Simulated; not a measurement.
Reactions of CH7AlOSi (`[CH3][Al]([OH])[SiH3]`).

Isolated molecules relaxed with PBE0-D4/def2-TZVP; ΔE leaves out vibrations. CCSD(T)/CBS adds triple-zeta CCSD(T) − MP2 to the extrapolated MP2 energy (def2 sets, frozen cores). This one scheme is used for every species. Functionals use def2-TZVPP. B3LYP here is the variant with VWN-RPA as its local correlation; programs differ in this. def2 core potentials past Kr. For Br, Te outer-core shells are correlated without core-valence functions, which leaves a few kJ/mol of doubt a bond. Scalar relativity is left out up to krypton. Each species was taken in one conformer, which may not be the lowest.

| reaction | CCSD(T)/CBS(def2) (kcal/mol) |
| --- | --- |
| `[CH3][Al]([OH])[SiH3]` + `CNC` → `CN(C)C` + `[OH][AlH][SiH3]` | 15.0 |
| `[CH3][Al]([OH])[SiH3]` + `OC[TeH]` → `[SiH3]OC[TeH]` + `[CH3][AlH][OH]` | -18.7 |
| `[CH3][Al]([OH])[SiH3]` + CH₃NH₂ → `C[NH][Al]([CH3])[SiH3]` + H₂O | ? |
| `[CH3][Al]([OH])[SiH3]` + CH₃OH → `C[O][Al]([OH])[SiH3]` + CH₄ | -34.3 |
| `[CH3][Al]([OH])[SiH3]` + H₂ → `[CH3][AlH][SiH3]` + H₂O | 30.3 |
| `[CH3][Al]([OH])[SiH3]` → `[AlH2][O]C[SiH3]` | 31.7 |
| `[CH3][Al]([OH])[SiH3]` + `O[SiH3]` → `[CH3][Al]([SiH3])[O][SiH3]` + H₂O | -6.4 |
| `[CH3][Al]([OH])[SiH3]` + HBr → `[CH3][Al]([SiH3])[Br]` + H₂O | ? |
| `[CH3][Al]([OH])[SiH3]` → `C[SiH2][AlH][OH]` | 2.9 |
| `[CH3][Al]([OH])[SiH3]` + CH₃OH → `C[O][Al]([CH3])[OH]` + SiH₄ | ? |

(1) Fill in the missing values. (An estimate is asked.)

Largest T1 diagnostic: 0.014, for `[OH][AlH][SiH3]`.

Answers

(1) The program gave: `[CH3][Al]([OH])[SiH3]` + CH₃NH₂ → `C[NH][Al]([CH3])[SiH3]` + H₂O: +9.8 kcal/mol; `[CH3][Al]([OH])[SiH3]` + HBr → `[CH3][Al]([SiH3])[Br]` + H₂O: -8.4 kcal/mol; `[CH3][Al]([OH])[SiH3]` + CH₃OH → `C[O][Al]([CH3])[OH]` + SiH₄: -31.6 kcal/mol.

Wall times of runs on species here (2 to 15 atoms): PBE0-D4/def2-TZVPP single point (23 runs), 0.05 to 4.9 s each; PBE0-D4/def2-TZVP relaxation (23 runs), 0.15 s to 3.7 min each; CCSD(T)/def2-TZVPP single point (23 runs), 0.1 s to 23 min each; PBE0-D4/def2-TZVP vibrational analysis (20 runs), 0.15 s to 3.6 min each. They ran on 2 to 4 threads of various AMD EPYC, Arm Neoverse and Intel Xeon processors (where recorded). Some hosts were shared with other jobs. The program was a development build.
